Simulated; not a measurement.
Nudged elastic band run: CHOSSi

Input file:

```yaml
crystal:
  periodic: [false, false, false]
  atoms:
    - { symbol: O, position_ang: [0.424437, 0.46445, -1.664811] }
    - { symbol: C, position_ang: [0.171603, 0.589945, -0.509709] }
    - { symbol: Si, position_ang: [0.715984, -0.765465, 0.884015] }
    - { symbol: S, position_ang: [-0.911368, -1.75701, 1.391914] }
    - { symbol: H, position_ang: [-0.400655, 1.46808, -0.101419] }
magnetization:
  spin_polarized: true
  initial_magnetization: 1
basis:
  gaussian: { orbitals: def2-SVP }
hamiltonian:
  xc: pbe0
neb:
  order_check: false
  images: 7
  f_tol: 0.03
  max_iterations: 58
  final_atoms:
    - { symbol: O, position_ang: [0.48266025, 1.09204426, -1.13959446] }
    - { symbol: C, position_ang: [-0.08971023, 0.41212273, -0.1840461] }
    - { symbol: Si, position_ang: [0.1508139, -1.13221501, 0.59295008] }
    - { symbol: S, position_ang: [-0.55548045, -2.30342602, 1.98816692] }
    - { symbol: H, position_ang: [0.01171754, 1.93147405, -1.25748644] }
  initial_path:
    images:
      - { positions_ang: [[0.424437, 0.46445, -1.664811], [0.171603, 0.589945, -0.509709], [0.715984, -0.765465, 0.884015], [-0.911368, -1.75701, 1.391914], [-0.400655, 1.46808, -0.101419]] }
      - { positions_ang: [[0.38291252, 0.51417358, -1.60595286], [0.13509251, 0.62156531, -0.44106051], [0.59222063, -0.7693318, 0.88594573], [-0.84532398, -1.91828609, 1.45753396], [-0.26490069, 1.551879, -0.29647632]] }
      - { positions_ang: [[0.34138805, 0.56389717, -1.54709473], [0.09858202, 0.65318563, -0.37241201], [0.46845727, -0.7731986, 0.88787647], [-0.77927996, -2.07956218, 1.52315392], [-0.12914638, 1.635678, -0.49153365]] }
      - { positions_ang: [[0.29986357, 0.61362075, -1.48823659], [0.06207153, 0.68480594, -0.30376352], [0.3446939, -0.77706541, 0.8898072], [-0.71323593, -2.24083827, 1.58877389], [0.00660793, 1.71947699, -0.68659097]] }
      - { positions_ang: [[0.25833909, 0.66334433, -1.42937846], [0.02556105, 0.71642625, -0.23511502], [0.22093054, -0.78093221, 0.89173793], [-0.64719191, -2.40211437, 1.65439385], [0.14236224, 1.80327599, -0.8816483]] }
      - { positions_ang: [[0.31441938, 0.77051931, -1.35693246], [-0.00325677, 0.64035037, -0.22234779], [0.20340138, -0.86875291, 0.81704097], [-0.62426405, -2.37744228, 1.73783712], [0.10970106, 1.83532551, -0.97560783]] }
      - { positions_ang: [[0.37049967, 0.87769429, -1.28448646], [-0.03207459, 0.56427449, -0.20958056], [0.18587222, -0.95657361, 0.74234401], [-0.60133618, -2.3527702, 1.82128038], [0.07703989, 1.86737502, -1.06956737]] }
      - { positions_ang: [[0.42657996, 0.98486928, -1.21204046], [-0.06089241, 0.48819861, -0.19681333], [0.16834306, -1.04439431, 0.66764704], [-0.57840832, -2.32809811, 1.90472365], [0.04437871, 1.89942453, -1.1635269]] }
      - { positions_ang: [[0.48266025, 1.09204426, -1.13959446], [-0.08971023, 0.41212273, -0.1840461], [0.1508139, -1.13221501, 0.59295008], [-0.55548045, -2.30342602, 1.98816692], [0.01171754, 1.93147405, -1.25748644]] }
```

Launched with:

```bash
$ dft run input.yaml --threads 2 --pin off --max-ram 3072MiB --backend cpu --events-out ev --progress --plain --runs-dir out
```

Output, in part (warnings, iteration lines, the closing report on the highest movable image, with atoms numbered from 0):

```
NEB end point (image 0): max|allowed force component| = 5.690e-3 eV/Å (the criterion of neb.relax_end_points is 1.000e-2)
NEB end point (image 8): max|allowed force component| = 1.076e-3 eV/Å (the criterion of neb.relax_end_points is 1.000e-2)
NEB iter   1: max|band force component| = 8.955e0 eV/Å  barrier→ = 3.8098 eV  barrier← = 2.0605 eV  Δτ_max = 0.2000 Å  (582 SCF iters)
NEB iter   2: max|band force component| = 2.686e0 eV/Å  barrier→ = 3.1390 eV  barrier← = 1.3898 eV  Δτ_max = 0.1910 Å  (344 SCF iters)
NEB iter   3: max|band force component| = 1.928e0 eV/Å  barrier→ = 2.8477 eV  barrier← = 1.0985 eV  Δτ_max = 0.1712 Å  (394 SCF iters)
NEB iter   4: max|band force component| = 1.184e0 eV/Å  barrier→ = 2.7574 eV  barrier← = 1.0082 eV  Δτ_max = 0.0995 Å  (417 SCF iters)
NEB iter   5: max|band force component| = 2.299e0 eV/Å  barrier→ = 2.7239 eV  barrier← = 0.9747 eV  CI = image 5  Δτ_max = 0.1736 Å  (464 SCF iters)
NEB iter   6: max|band force component| = 1.146e0 eV/Å  barrier→ = 3.2234 eV  barrier← = 1.4742 eV  CI = image 5  Δτ_max = 0.0964 Å  (357 SCF iters)
NEB iter   7: max|band force component| = 7.667e-1 eV/Å  barrier→ = 3.2294 eV  barrier← = 1.4802 eV  CI = image 5  Δτ_max = 0.0490 Å  (298 SCF iters)
NEB iter   8: max|band force component| = 2.248e-1 eV/Å  barrier→ = 3.2193 eV  barrier← = 1.4701 eV  CI = image 5  Δτ_max = 0.0183 Å  (301 SCF iters)
NEB iter   9: max|band force component| = 5.627e-2 eV/Å  barrier→ = 3.2170 eV  barrier← = 1.4678 eV  CI = image 5  Δτ_max = 0.0085 Å  (295 SCF iters)
NEB iter  10: max|band force component| = 6.322e-2 eV/Å  barrier→ = 3.2167 eV  barrier← = 1.4675 eV  CI = image 5  Δτ_max = 0.0043 Å  (281 SCF iters)
NEB iter  11: max|band force component| = 3.859e-2 eV/Å  barrier→ = 3.2165 eV  barrier← = 1.4673 eV  CI = image 5  Δτ_max = 0.0043 Å  (269 SCF iters)
NEB iter  12: max|band force component| = 2.682e-2 eV/Å  barrier→ = 3.2164 eV  barrier← = 1.4672 eV  CI = image 5  Δτ_max = 0.0000 Å  (668 SCF iters)
Total energy: -21789.83617889 eV, -800.7617098928 hartree
Atom 0 at     0.447144     0.922195    -1.456404 Å, force     0.005429     0.005913    -0.012031 eV/Å
Atom 1 at    -0.004352     0.456735    -0.355078 Å, force    -0.005733     0.002273    -0.005615 eV/Å
Atom 2 at     0.524576    -0.916411     0.886126 Å, force    -0.005779     0.002520     0.002553 eV/Å
Atom 3 at    -0.820865    -2.118218     1.666861 Å, force     0.003873     0.003541    -0.000076 eV/Å
Atom 4 at    -0.146502     1.655699    -0.741515 Å, force     0.002210    -0.014246     0.015169 eV/Å
Dipole moment:     0.170702     0.588689    -0.295846 e Å
```

The run converged. Neighbouring images differ by up to 1.4 eV, so the band resolves the path poorly. A vibrational analysis at the climbing image gives one clearly imaginary mode, 2113i cm⁻¹: a first-order saddle point.

Final band (atoms are numbered from 1 in the order of the input):

| image | path coordinate (Å) | energy (eV) | C2–H5 (Å) | O1–H5 (Å) |
| --- | --- | --- | --- | --- |
| 0 | 0.00 | 0.00 | 1.12 | 2.03 |
| 1 | 0.26 | 0.02 | 1.13 | 2.03 |
| 2 | 0.52 | 0.12 | 1.12 | 1.98 |
| 3 | 0.79 | 0.70 | 1.11 | 1.76 |
| 4 | 1.05 | 2.11 | 1.14 | 1.47 |
| 5 | 1.31 | 3.22 | 1.27 | 1.18 |
| 6 | 1.72 | 2.01 | 1.69 | 0.98 |
| 7 | 2.13 | 1.77 | 1.86 | 0.97 |
| 8 | 2.54 | 1.75 | 1.86 | 0.97 |

Time of the run: 5.2 min on 2 threads of Arm Neoverse N1, with other jobs on the host, peak memory 0.18 GiB.
